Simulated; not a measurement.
A run for the program: U-wB97X-V/cc-pVTZ on GaH5O2 (SMILES O.[OH][GaH2]), a point of a bond scan (R = 1.441 Å).

Input:
```yaml
crystal:
  periodic: [false, false, false]
  atoms:
    - {symbol: Ga, position_ang: [0.46839336, -0.26021024, -0.16401575]}
    - {symbol: H, position_ang: [0.85843321, -1.55716171, 0.62068710]}
    - {symbol: H, position_ang: [1.42237083, 0.76880430, -0.85816890]}
    - {symbol: O, position_ang: [-1.26454899, -0.20658085, -0.81973923]}
    - {symbol: H, position_ang: [-1.96503399, -1.46526536, -0.76777238]}
    - {symbol: O, position_ang: [-0.44062118, 1.07213284, 1.32455081]}
    - {symbol: H, position_ang: [-1.26636620, 0.98198028, 0.80445712]}
    - {symbol: H, position_ang: [-0.16173175, 1.99418262, 1.26411498]}
basis:
  gaussian:
    orbitals: cc-pVTZ
hamiltonian:
  xc: {name: wB97X-V}
magnetization: {spin_polarized: true, initial_magnetization: 0}
```

The head of its log:

```
WARN dft: RAYON_NUM_THREADS=1 ignored (pool sized by the plan → 1); use --threads N
Functional definition: wB97X-V
integrals: 0.11 GiB planned
1026 factors; their error is unknown
integrals: 0.14 GiB planned
241 factors; integrals over basis functions are off by at most 1.1e-5 eV
mean field: 1.37 GiB planned
mean field evaluation 1: about -56541.0098 eV, gradient 4.6e1 eV
mean field evaluation 2: about -56534.1259 eV, gradient 6.4e1 eV
```

Predict the final total energy.

-2078.1192 hartree.
